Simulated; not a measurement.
Two isomers of CH7AlOSi: A = `[AlH2][O]C[SiH3]`, B = `C[SiH2][AlH][OH]`.

Gas-phase electronic energies from the program, PBE0-D4/def2-TZVP geometries. CCSD(T)/CBS adds triple-zeta CCSD(T) − MP2 to the extrapolated MP2 energy (def2 sets, frozen cores). DFT in def2-TZVPP. B3LYP here is the variant with VWN-RPA as its local correlation; programs differ in this. Each species was taken in one conformer, which may not be the lowest.

Task: Which is lower in electronic energy at CCSD(T)/CBS, and by how much? (Best estimate.)

Result: Computed: B, by 120.7 kJ/mol.

Task: Give E(B) − E(A) in kJ/mol with r2SCAN-D4, HF/def2-TZVPP, B3LYP-D4, PBE-D4, B2PLYP, MP2/def2-TZVPP, CCSD(T)/def2-TZVPP. (An estimate is asked.)

Result: The calculation gave: r2SCAN-D4 -121.5, HF/def2-TZVPP -100.3, B3LYP-D4 -109.8, PBE-D4 -125.3, B2PLYP -113.5, MP2/def2-TZVPP -119.1, CCSD(T)/def2-TZVPP -117.5. None reverses the order clearly.

Task: Does the order hold for the free energy at 298.15 K (harmonic terms from PBE0-D4)? (Estimate.)

Result: Computed: Yes: G(B) − G(A) = -112.1 kJ/mol, for one conformer each. Modes under 60 cm⁻¹, often nearly free rotors, make the harmonic entropy too high.

Largest T1 diagnostic: 0.013.

At CCSD(T), def2-SVP lies +22.8 kJ/mol from the extrapolated value and def2-TZVPP +3.2 kJ/mol. Leaving LDA and LC-ωPBE aside and taking each functional with its dispersion term where it has one, the values, not all of them listed here, spread over 19.8 kJ/mol, from HSE06-D4 to CAM-B3LYP-D4. LDA lies +5.9 kJ/mol from PBE without D4.

Wall times of runs on species here (11 atoms): PBE-D4/def2-TZVPP single point (2 runs), 2.8 to 4.2 s each; PBE0-D4/def2-TZVPP single point (2 runs), 3.2 to 4.9 s each; B3LYP-D4/def2-TZVPP single point (2 runs), 4.9 to 8 s each; CCSD(T)/def2-TZVPP single point (2 runs), 3.8 to 9.1 min each. They ran on 2 threads of Arm Neoverse V1 or Intel Xeon Platinum 8488C. The hosts were shared, so the times are rough. The program was a development build.
